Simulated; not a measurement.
## Nudged elastic band run: CH$_{8}$AlNO$_{2}$

Input file:

```yaml
crystal:
  periodic: [false, false, false]
  atoms:
    - { symbol: Al, position_ang: [-0.979102, -0.778281, 0.769283] }
    - { symbol: "N", position_ang: [0.504145, -1.198626, 1.623669] }
    - { symbol: O, position_ang: [-1.677335, -1.940549, -0.234177] }
    - { symbol: O, position_ang: [-1.738407, 0.721428, 0.923428] }
    - { symbol: H, position_ang: [1.566723, 0.519726, -0.79609] }
    - { symbol: C, position_ang: [1.180331, 1.251222, -1.505947] }
    - { symbol: H, position_ang: [1.014096, -0.609844, 2.253053] }
    - { symbol: H, position_ang: [0.958646, -2.087773, 1.542405] }
    - { symbol: H, position_ang: [-2.46037, -1.87127, -0.750756] }
    - { symbol: H, position_ang: [-1.530502, 1.503102, 1.399522] }
    - { symbol: H, position_ang: [0.189946, 1.579009, -1.190043] }
    - { symbol: H, position_ang: [1.119507, 0.803711, -2.49728] }
    - { symbol: H, position_ang: [1.85222, 2.108247, -1.537067] }
basis:
  gaussian: { orbitals: def2-SVP }
hamiltonian:
  xc: hf
neb:
  order_check: false
  images: 5
  f_tol: 0.05
  max_iterations: 60
  final_atoms:
    - { symbol: Al, position_ang: [-0.50566611, -0.01493184, -0.0311582] }
    - { symbol: "N", position_ang: [0.97605986, -0.90325481, 1.08438528] }
    - { symbol: O, position_ang: [-1.26329969, -1.48105217, -0.54131465] }
    - { symbol: O, position_ang: [-1.27235685, 0.80723765, 1.28393076] }
    - { symbol: H, position_ang: [1.91689608, -0.6073728, 0.88193687] }
    - { symbol: C, position_ang: [0.43640931, 1.04788584, -1.40872759] }
    - { symbol: H, position_ang: [0.77584472, -0.69793069, 2.05118729] }
    - { symbol: H, position_ang: [0.91103636, -1.89974249, 0.94770641] }
    - { symbol: H, position_ang: [-2.17106268, -1.7024387, -0.43662165] }
    - { symbol: H, position_ang: [-1.68646173, 1.65116196, 1.27967439] }
    - { symbol: H, position_ang: [-0.26505647, 1.5690587, -2.07072546] }
    - { symbol: H, position_ang: [1.05446452, 0.41451953, -2.05601028] }
    - { symbol: H, position_ang: [1.09309069, 1.81696182, -0.98426318] }
  initial_path:
    images:
      - { positions_ang: [[-0.979102, -0.778281, 0.769283], [0.504145, -1.198626, 1.623669], [-1.677335, -1.940549, -0.234177], [-1.738407, 0.721428, 0.923428], [1.566723, 0.519726, -0.79609], [1.180331, 1.251222, -1.505947], [1.014096, -0.609844, 2.253053], [0.958646, -2.087773, 1.542405], [-2.46037, -1.87127, -0.750756], [-1.530502, 1.503102, 1.399522], [0.189946, 1.579009, -1.190043], [1.119507, 0.803711, -2.49728], [1.85222, 2.108247, -1.537067]] }
      - { positions_ang: [[-0.95072071, -0.56217887, 0.59464064], [0.6821149, -1.08494334, 1.45021891], [-1.66877015, -1.74088542, -0.34254151], [-1.67668259, 0.84500305, 0.9871757], [1.35984098, 0.32042488, -0.52787024], [1.03236096, 1.08754552, -1.36884049], [1.17427147, -0.56124203, 2.13931602], [1.09732954, -1.99144447, 1.34799988], [-2.35343948, -1.90418415, -0.85575027], [-1.66193154, 1.60148946, 1.47183096], [0.10035383, 1.46519166, -1.34329519], [1.17343969, 0.59400565, -2.27529022], [1.69173111, 1.93132007, -1.27759419]] }
      - { positions_ang: [[-0.92233942, -0.34607675, 0.41999829], [0.86008481, -0.97126068, 1.27676883], [-1.66020531, -1.54122184, -0.45090603], [-1.61495818, 0.9685781, 1.0509234], [1.15295896, 0.12112376, -0.25965049], [0.88439092, 0.92386903, -1.23173397], [1.33444693, -0.51264006, 2.02557903], [1.23601308, -1.89511594, 1.15359476], [-2.24650897, -1.9370983, -0.96074454], [-1.79336109, 1.69987692, 1.54413992], [0.01076166, 1.35137432, -1.49654739], [1.22737238, 0.38430029, -2.05330045], [1.53124222, 1.75439315, -1.01812137]] }
      - { positions_ang: [[-0.89395812, -0.12997462, 0.24535593], [1.03805471, -0.85757802, 1.10331874], [-1.65164046, -1.34155826, -0.55927054], [-1.55323377, 1.09215315, 1.11467111], [0.94607695, -0.07817736, 0.00856927], [0.73642088, 0.76019255, -1.09462746], [1.4946224, -0.46403809, 1.91184205], [1.37469662, -1.7987874, 0.95918963], [-2.13957845, -1.97001245, -1.06573881], [-1.92479063, 1.79826438, 1.61644889], [-0.07883052, 1.23755698, -1.64979958], [1.28130507, 0.17459494, -1.83131067], [1.37075333, 1.57746622, -0.75864856]] }
      - { positions_ang: [[-0.76452745, -0.09162703, 0.15318455], [1.01738976, -0.87280362, 1.09700759], [-1.52219354, -1.38805623, -0.55328524], [-1.45960813, 0.99718131, 1.17109099], [1.26968332, -0.25457584, 0.2996918], [0.63641702, 0.85609032, -1.1993275], [1.25502984, -0.54200229, 1.95829046], [1.2201432, -1.8324391, 0.95536189], [-2.15007319, -1.8808212, -0.85603309], [-1.84534766, 1.74923024, 1.50419072], [-0.14090583, 1.34805755, -1.79010821], [1.20569155, 0.2545698, -1.90621054], [1.27819912, 1.65729809, -0.83385343]] }
      - { positions_ang: [[-0.63509678, -0.05327944, 0.06101318], [0.99672481, -0.88802921, 1.09069643], [-1.39274662, -1.4345542, -0.54729995], [-1.36598249, 0.90220948, 1.22751088], [1.5932897, -0.43097432, 0.59081434], [0.53641316, 0.95198808, -1.30402755], [1.01543728, -0.61996649, 2.00473888], [1.06558978, -1.8660908, 0.95153415], [-2.16056793, -1.79162995, -0.64632737], [-1.7659047, 1.7001961, 1.39193256], [-0.20298115, 1.45855813, -1.93041683], [1.13007803, 0.33454467, -1.98111041], [1.1856449, 1.73712995, -0.9090583]] }
      - { positions_ang: [[-0.50566611, -0.01493184, -0.0311582], [0.97605986, -0.90325481, 1.08438528], [-1.26329969, -1.48105217, -0.54131465], [-1.27235685, 0.80723765, 1.28393076], [1.91689608, -0.6073728, 0.88193687], [0.43640931, 1.04788584, -1.40872759], [0.77584472, -0.69793069, 2.05118729], [0.91103636, -1.89974249, 0.94770641], [-2.17106268, -1.7024387, -0.43662165], [-1.68646173, 1.65116196, 1.27967439], [-0.26505647, 1.5690587, -2.07072546], [1.05446452, 0.41451953, -2.05601028], [1.09309069, 1.81696182, -0.98426318]] }
```

Run as:

```bash
$ dft run input.yaml --threads 2 --pin off --max-ram 3072MiB --backend cpu --events-out ev --progress --plain --runs-dir out
```

Output, in part (warnings, iteration lines, the closing report on the highest movable image, with atoms numbered from 0):

```
NEB end point (image 0): max|allowed force component| = 2.705e-2 eV/Å (the criterion of neb.relax_end_points is 1.000e-2)
NEB end point (image 6): max|allowed force component| = 1.626e-2 eV/Å (the criterion of neb.relax_end_points is 1.000e-2)
NEB iter   1: max|band force component| = 6.625e0 eV/Å  barrier→ = 2.7564 eV  barrier← = 2.9084 eV  Δτ_max = 0.2000 Å  (241 SCF iters)
NEB iter   2: max|band force component| = 2.088e0 eV/Å  barrier→ = 2.2317 eV  barrier← = 2.3837 eV  Δτ_max = 0.1997 Å  (155 SCF iters)
NEB iter   3: max|band force component| = 5.330e0 eV/Å  barrier→ = 2.1663 eV  barrier← = 2.3183 eV  Δτ_max = 0.0997 Å  (159 SCF iters)
NEB iter   4: max|band force component| = 1.841e0 eV/Å  barrier→ = 1.3645 eV  barrier← = 1.5165 eV  Δτ_max = 0.0813 Å  (157 SCF iters)
NEB iter   5: max|band force component| = 7.949e-1 eV/Å  barrier→ = 1.1293 eV  barrier← = 1.2813 eV  Δτ_max = 0.1479 Å  (156 SCF iters)
NEB iter   6: max|band force component| = 1.704e0 eV/Å  barrier→ = 1.1044 eV  barrier← = 1.2564 eV  CI = image 4  Δτ_max = 0.1934 Å  (158 SCF iters)
NEB iter   7: max|band force component| = 2.838e0 eV/Å  barrier→ = 1.4453 eV  barrier← = 1.5973 eV  CI = image 4  Δτ_max = 0.2000 Å  (158 SCF iters)
NEB iter   8: max|band force component| = 1.579e0 eV/Å  barrier→ = 1.8793 eV  barrier← = 2.0313 eV  CI = image 4  Δτ_max = 0.2000 Å  (154 SCF iters)
NEB iter   9: max|band force component| = 7.813e-1 eV/Å  barrier→ = 2.1658 eV  barrier← = 2.3178 eV  CI = image 4  Δτ_max = 0.0983 Å  (157 SCF iters)
NEB iter  10: max|band force component| = 8.401e-1 eV/Å  barrier→ = 2.0872 eV  barrier← = 2.2392 eV  CI = image 4  Δτ_max = 0.0501 Å  (159 SCF iters)
NEB iter  11: max|band force component| = 2.362e-1 eV/Å  barrier→ = 2.0678 eV  barrier← = 2.2198 eV  CI = image 4  Δτ_max = 0.0672 Å  (159 SCF iters)
NEB iter  12: max|band force component| = 1.750e-1 eV/Å  barrier→ = 2.0533 eV  barrier← = 2.2053 eV  CI = image 4  Δτ_max = 0.0703 Å  (155 SCF iters)
NEB iter  13: max|band force component| = 1.940e-1 eV/Å  barrier→ = 2.0412 eV  barrier← = 2.1932 eV  CI = image 4  Δτ_max = 0.0351 Å  (151 SCF iters)
NEB iter  14: max|band force component| = 1.409e-1 eV/Å  barrier→ = 2.0332 eV  barrier← = 2.1852 eV  CI = image 4  Δτ_max = 0.0351 Å  (155 SCF iters)
NEB iter  15: max|band force component| = 1.485e-1 eV/Å  barrier→ = 2.0254 eV  barrier← = 2.1774 eV  CI = image 4  Δτ_max = 0.0350 Å  (155 SCF iters)
NEB iter  16: max|band force component| = 1.470e-1 eV/Å  barrier→ = 2.0180 eV  barrier← = 2.1700 eV  CI = image 4  Δτ_max = 0.0351 Å  (164 SCF iters)
NEB iter  17: max|band force component| = 1.468e-1 eV/Å  barrier→ = 2.0111 eV  barrier← = 2.1631 eV  CI = image 4  Δτ_max = 0.0351 Å  (160 SCF iters)
NEB iter  18: max|band force component| = 1.402e-1 eV/Å  barrier→ = 2.0043 eV  barrier← = 2.1563 eV  CI = image 4  Δτ_max = 0.0353 Å  (162 SCF iters)
NEB iter  19: max|band force component| = 1.388e-1 eV/Å  barrier→ = 1.9978 eV  barrier← = 2.1498 eV  CI = image 4  Δτ_max = 0.0702 Å  (154 SCF iters)
NEB iter  20: max|band force component| = 2.115e-1 eV/Å  barrier→ = 1.9855 eV  barrier← = 2.1375 eV  CI = image 4  Δτ_max = 0.0349 Å  (161 SCF iters)
NEB iter  21: max|band force component| = 1.345e-1 eV/Å  barrier→ = 1.9791 eV  barrier← = 2.1311 eV  CI = image 4  Δτ_max = 0.0698 Å  (153 SCF iters)
NEB iter  22: max|band force component| = 1.288e-1 eV/Å  barrier→ = 1.9696 eV  barrier← = 2.1216 eV  CI = image 4  Δτ_max = 0.0697 Å  (152 SCF iters)
NEB iter  23: max|band force component| = 1.578e-1 eV/Å  barrier→ = 1.9622 eV  barrier← = 2.1142 eV  CI = image 4  Δτ_max = 0.0350 Å  (159 SCF iters)
NEB iter  24: max|band force component| = 1.337e-1 eV/Å  barrier→ = 1.9582 eV  barrier← = 2.1102 eV  CI = image 4  Δτ_max = 0.0350 Å  (161 SCF iters)
NEB iter  25: max|band force component| = 1.410e-1 eV/Å  barrier→ = 1.9552 eV  barrier← = 2.1073 eV  CI = image 4  Δτ_max = 0.0350 Å  (155 SCF iters)
NEB iter  26: max|band force component| = 9.119e-2 eV/Å  barrier→ = 1.9530 eV  barrier← = 2.1050 eV  CI = image 4  Δτ_max = 0.0350 Å  (155 SCF iters)
NEB iter  27: max|band force component| = 6.639e-2 eV/Å  barrier→ = 1.9513 eV  barrier← = 2.1033 eV  CI = image 4  Δτ_max = 0.0350 Å  (153 SCF iters)
NEB iter  28: max|band force component| = 1.250e-1 eV/Å  barrier→ = 1.9500 eV  barrier← = 2.1020 eV  CI = image 4  Δτ_max = 0.0175 Å  (151 SCF iters)
NEB iter  29: max|band force component| = 6.850e-2 eV/Å  barrier→ = 1.9494 eV  barrier← = 2.1014 eV  CI = image 4  Δτ_max = 0.0350 Å  (157 SCF iters)
NEB iter  30: max|band force component| = 6.804e-2 eV/Å  barrier→ = 1.9485 eV  barrier← = 2.1005 eV  CI = image 4  Δτ_max = 0.0350 Å  (153 SCF iters)
NEB iter  31: max|band force component| = 8.460e-2 eV/Å  barrier→ = 1.9478 eV  barrier← = 2.0998 eV  CI = image 4  Δτ_max = 0.0349 Å  (153 SCF iters)
NEB iter  32: max|band force component| = 1.135e-1 eV/Å  barrier→ = 1.9474 eV  barrier← = 2.0994 eV  CI = image 4  Δτ_max = 0.0175 Å  (160 SCF iters)
NEB iter  33: max|band force component| = 1.140e-1 eV/Å  barrier→ = 1.9472 eV  barrier← = 2.0992 eV  CI = image 4  Δτ_max = 0.0175 Å  (157 SCF iters)
NEB iter  34: max|band force component| = 1.111e-1 eV/Å  barrier→ = 1.9470 eV  barrier← = 2.0990 eV  CI = image 4  Δτ_max = 0.0350 Å  (143 SCF iters)
NEB iter  35: max|band force component| = 1.521e-1 eV/Å  barrier→ = 1.9469 eV  barrier← = 2.0989 eV  CI = image 4  Δτ_max = 0.0340 Å  (142 SCF iters)
NEB iter  36: max|band force component| = 1.249e-1 eV/Å  barrier→ = 1.9467 eV  barrier← = 2.0987 eV  CI = image 4  Δτ_max = 0.0350 Å  (135 SCF iters)
NEB iter  37: max|band force component| = 1.281e-1 eV/Å  barrier→ = 1.9466 eV  barrier← = 2.0986 eV  CI = image 4  Δτ_max = 0.0351 Å  (144 SCF iters)
NEB iter  38: max|band force component| = 1.034e-1 eV/Å  barrier→ = 1.9465 eV  barrier← = 2.0985 eV  CI = image 4  Δτ_max = 0.0702 Å  (131 SCF iters)
NEB iter  39: max|band force component| = 7.013e-2 eV/Å  barrier→ = 1.9465 eV  barrier← = 2.0985 eV  CI = image 4  Δτ_max = 0.0701 Å  (142 SCF iters)
NEB iter  40: max|band force component| = 1.512e-1 eV/Å  barrier→ = 1.9464 eV  barrier← = 2.0984 eV  CI = image 4  Δτ_max = 0.0350 Å  (148 SCF iters)
NEB iter  41: max|band force component| = 1.162e-1 eV/Å  barrier→ = 1.9464 eV  barrier← = 2.0984 eV  CI = image 4  Δτ_max = 0.0351 Å  (146 SCF iters)
NEB iter  42: max|band force component| = 7.025e-2 eV/Å  barrier→ = 1.9464 eV  barrier← = 2.0984 eV  CI = image 4  Δτ_max = 0.0284 Å  (147 SCF iters)
NEB iter  43: max|band force component| = 5.196e-2 eV/Å  barrier→ = 1.9464 eV  barrier← = 2.0984 eV  CI = image 4  Δτ_max = 0.0357 Å  (149 SCF iters)
NEB iter  44: max|band force component| = 1.501e-1 eV/Å  barrier→ = 1.9464 eV  barrier← = 2.0984 eV  CI = image 4  Δτ_max = 0.0174 Å  (132 SCF iters)
NEB iter  45: max|band force component| = 4.982e-2 eV/Å  barrier→ = 1.9464 eV  barrier← = 2.0984 eV  CI = image 4  Δτ_max = 0.0000 Å  (303 SCF iters)
Total energy: -13291.07511427 eV, -488.4380014351 hartree
Atom 0 at    -0.618011    -0.181896     0.268612 Å, force     0.000209    -0.000532    -0.002143 eV/Å
Atom 1 at     0.972573    -0.851631     1.045614 Å, force     0.000031    -0.000103    -0.000336 eV/Å
Atom 2 at    -1.492359    -1.295174    -0.671876 Å, force    -0.001521     0.002296     0.002587 eV/Å
Atom 3 at    -1.349060     0.969854     1.282231 Å, force     0.000546     0.000277     0.001859 eV/Å
Atom 4 at     1.156338    -0.058823    -0.009379 Å, force     0.000128    -0.001075     0.000698 eV/Å
Atom 5 at     0.782258     0.785588    -1.104643 Å, force    -0.000296     0.000680     0.000106 eV/Å
Atom 6 at     1.293521    -0.508455     1.935263 Å, force     0.000026     0.000145    -0.000032 eV/Å
Atom 7 at     1.246134    -1.812945     0.932494 Å, force     0.000120     0.000155    -0.000035 eV/Å
Atom 8 at    -2.349740    -1.658656    -0.546809 Å, force     0.001083    -0.001478    -0.001415 eV/Å
Atom 9 at    -2.104546     1.514895     1.161603 Å, force    -0.000173    -0.000018    -0.001187 eV/Å
Atom 10 at    -0.165945     1.174699    -1.503371 Å, force    -0.000144    -0.000187    -0.000269 eV/Å
Atom 11 at     1.251632     0.256140    -1.936462 Å, force     0.000202    -0.000070     0.000170 eV/Å
Atom 12 at     1.377104     1.666504    -0.853276 Å, force    -0.000211    -0.000089    -0.000002 eV/Å
Dipole moment:     0.006316    -0.089147     0.161980 e Å
```

The run converged. Neighbouring images differ by up to 1.9 eV, so the band resolves the path poorly. A vibrational analysis at the climbing image gives one clearly imaginary mode, 1913i cm⁻¹: a first-order saddle point. The orbitals stay closed-shell, which can raise the energy where a bond breaks towards radicals; this wasn't checked here.

Final band (atoms are numbered from 1 in the order of the input):

| image | path coordinate (Å) | energy (eV) | H5–C6 (Å) | Al1–C6 (Å) | N2–H5 (Å) |
| --- | --- | --- | --- | --- | --- |
| 0 | 0.00 | 0.00 | 1.09 | 3.74 | 3.15 |
| 1 | 0.92 | 0.02 | 1.09 | 3.54 | 2.90 |
| 2 | 1.84 | 0.05 | 1.09 | 3.36 | 2.72 |
| 3 | 2.76 | 0.32 | 1.09 | 2.80 | 2.21 |
| 4 | 3.69 | 1.95 | 1.43 | 2.19 | 1.33 |
| 5 | 4.73 | 0.07 | 2.40 | 1.98 | 1.01 |
| 6 | 5.77 | -0.15 | 3.19 | 1.98 | 1.01 |

Run time: 2.3 min on 2 threads of AMD EPYC 9R45 (Zen 5), on a shared host, peak memory 0.26 GiB.
